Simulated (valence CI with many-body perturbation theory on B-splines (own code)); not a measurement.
From CI to CI+MBPT in Th84+

Calculated by relativistic CI+MBPT: four valence electrons over a frozen Dirac-Fock core [He], radial functions for each j: 11 s, 11 p, 9 d, 7 f, 5 g, 2 h, 1 i, with the one-electron correlation potential Σ1, the two-electron term Σ2, the three-electron term Σ3, Breit, model QED; selected CI, second order for the rest (own B-spline code, finite nucleus).

The last digits are not significant, and no measured levels were compared; by estimate large intervals hold to a few tenths of a per cent, small ones and those within an open d or f shell to about a per cent. Among the levels kept, up to 310 cm⁻¹ of a level comes from second order outside the variational space, and about a tenth of that is noise between levels of different J, which matters for small intervals.

Each rung adds one term. CI alone is the Dirac-Coulomb CI over the frozen core; QED comes last and gives the full result, which names the levels. Energies are above (2s^2 2p1/2^2) J=0 on the same rung, in eV.

Levels are named by their leading jj configuration (3d3/2^4 stands for four electrons in 3d with j = 3/2), which in mixed levels can hold well under half, so a name can repeat and another be missing. Letters in brackets count levels of one name in rising energy.

| Level | CI alone | + Σ1 | + Σ2 | + Σ3 | + Breit | Full |
| --- | --- | --- | --- | --- | --- | --- |
| (2s^2 2p1/2 2p3/2) J=1 | 3626 | 3627 | 3627 | 3626 | 3577 | 3580 |
| (2s^2 2p1/2 2p3/2) J=2 | 3658 | 3659 | 3659 | 3659 | 3594 | 3596 |
| (2s 2p1/2^2 2p3/2) J=2 | 4060 | 4060 | 4060 | 4060 | 4038 | 4004 |
| (2s 2p1/2^2 2p3/2) J=1 | 4169 | 4169 | 4169 | 4169 | 4154 | 4119 |
| (2s^2 2p3/2^2) J=2 | 7318 | 7318 | 7318 | 7318 | 7217 | 7221 |
| (2s^2 2p3/2^2) J=0 | 7385 | 7386 | 7386 | 7386 | 7301 | 7306 |
| (2s 2p1/2 2p3/2^2) J=2 [a] | 7647 | 7647 | 7647 | 7647 | 7582 | 7550 |
| (2s 2p1/2 2p3/2^2) J=3 | 7718 | 7718 | 7718 | 7718 | 7628 | 7596 |
| (2s 2p1/2 2p3/2^2) J=0 | 7773 | 7774 | 7773 | 7773 | 7722 | 7690 |
| (2s 2p1/2 2p3/2^2) J=1 [a] | 7814 | 7814 | 7814 | 7813 | 7751 | 7719 |
| (2s 2p1/2 2p3/2^2) J=2 [b] | 7834 | 7834 | 7833 | 7833 | 7756 | 7724 |
| (2s 2p1/2 2p3/2^2) J=1 [b] | 7825 | 7826 | 7825 | 7825 | 7763 | 7731 |
| (2p1/2^2 2p3/2^2) J=2 | 8275 | 8275 | 8274 | 8273 | 8241 | 8173 |
| (2p1/2^2 2p3/2^2) J=0 | 8344 | 8344 | 8343 | 8343 | 8328 | 8259 |
| (2s 2p3/2^3) J=2 | 11411 | 11412 | 11412 | 11411 | 11300 | 11271 |
| (2s 2p3/2^3) J=1 | 11520 | 11520 | 11520 | 11520 | 11415 | 11386 |
| (2p1/2 2p3/2^3) J=1 | 11919 | 11919 | 11919 | 11918 | 11848 | 11781 |
| (2p1/2 2p3/2^3) J=2 | 11951 | 11951 | 11951 | 11950 | 11865 | 11798 |
| (2p3/2^4) J=0 | 15642 | 15642 | 15642 | 15641 | 15531 | 15466 |
| (2s^2 2p1/2 3s) J=0 | 16821 | 16821 | 16821 | 16821 | 16752 | 16759 |
| (2s^2 2p1/2 3s) J=1 | 16827 | 16828 | 16828 | 16828 | 16755 | 16763 |
| (2s^2 2p1/2 3p1/2) J=1 | 16946 | 16947 | 16947 | 16946 | 16883 | 16880 |
| (2s^2 2p1/2 3p1/2) J=0 | 17010 | 17011 | 17011 | 17010 | 16954 | 16950 |
| (2s 2p1/2^2 3s) J=1 | 17216 | 17216 | 17216 | 17215 | 17184 | 17154 |
| (2s 2p1/2^2 3s) J=0 | 17266 | 17266 | 17266 | 17266 | 17237 | 17208 |
| (2s 2p1/2^2 3p1/2) J=1 | 17350 | 17350 | 17350 | 17350 | 17328 | 17288 |
| (2s 2p1/2^2 3p1/2) J=0 | 17347 | 17347 | 17347 | 17346 | 17330 | 17290 |
| (2s^2 2p1/2 3p3/2) J=2 | 18047 | 18048 | 18048 | 18047 | 17971 | 17968 |
| (2s^2 2p1/2 3p3/2) J=1 | 18044 | 18045 | 18045 | 18044 | 17972 | 17970 |
| (2s^2 2p1/2 3d3/2) J=2 | 18131 | 18132 | 18132 | 18131 | 18055 | 18051 |
| (2s^2 2p1/2 3d3/2) J=1 | 18162 | 18163 | 18163 | 18163 | 18084 | 18080 |

(1) How does the ionisation energy move along the ladder, and which term matters most?

Results:

(1) CI alone 29500, + Σ1 29501, + Σ2 29501, + Σ3 29500, + Breit 29418, + QED 29414 eV. The largest step is Breit, -82 eV. NIST lists 29410 ± 200 eV (theoretical).

Timing: the run behind this took 2.7 min (wall time) on one thread of AMD EPYC 9R45 (Zen 5). The host was shared with other jobs, which can slow a run.
